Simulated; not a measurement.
Reactions of C2H2AlNO (`O=C[C]1=[N][AlH]1`).

Calculated with an electronic-structure code (gas phase, PBE0-D4/def2-TZVP geometries, no zero-point term in ΔE). CCSD(T)/CBS adds triple-zeta CCSD(T) − MP2 to the extrapolated MP2 energy (def2 sets, frozen cores). This one scheme is used for every species, atoms too. DFT in def2-TZVPP. No spin–orbit coupling; open shells (•) take unrestricted orbitals. Spin–orbit coupling would lower the free atoms: a little for Al, C, O. Each species was taken in one conformer, which may not be the lowest.

```json
{"reaction": "`O=C[C]1=[N][AlH]1` + CH₄ → `C[C]1=[N][AlH]1` + `C=O`", "r2SCAN-D4 (eV)": "0.28", "CCSD(T)/CBS(def2) (eV)": "0.25"}
{"reaction": "`O=C[C]1=[N][AlH]1` → Al• + 2 C• + 2 H• + N• + O•", "r2SCAN-D4 (eV)": "28.54", "CCSD(T)/CBS(def2) (eV)": "28.32"}
{"reaction": "`O=C[C]1=[N][AlH]1` + H₂ → `[CH]1=[N][AlH]1` + `C=O`", "r2SCAN-D4 (eV)": "-0.05", "CCSD(T)/CBS(def2) (eV)": "-0.10"}
{"reaction": "`O=C[C]1=[N][AlH]1` + `N=C(N)O` → `N/C(O)=N\\C=O` + `[CH]1=[N][AlH]1`", "r2SCAN-D4 (eV)": "-0.71", "CCSD(T)/CBS(def2) (eV)": "-0.52"}
{"reaction": "`O=C[C]1=[N][AlH]1` + `[SiH3]C1O[SiH2]1` → `O=CC1([SiH3])O[SiH2]1` + `[CH]1=[N][AlH]1`", "r2SCAN-D4 (eV)": "-0.14", "CCSD(T)/CBS(def2) (eV)": "-0.07"}
```

Largest T1 diagnostic: 0.019, for `[CH]1=[N][AlH]1`.

Wall-clock times of runs on species here (2 to 12 atoms): PBE0-D4/def2-TZVPP single point (10 runs), 0.05 to 5.5 s each; PBE0-D4/def2-TZVP vibrational analysis (9 runs), 0.15 s to 2.2 min each. They ran on 2 to 4 threads of various AMD EPYC and Arm Neoverse processors (where recorded). Some hosts were shared, so the times are rough. The program was a development build.
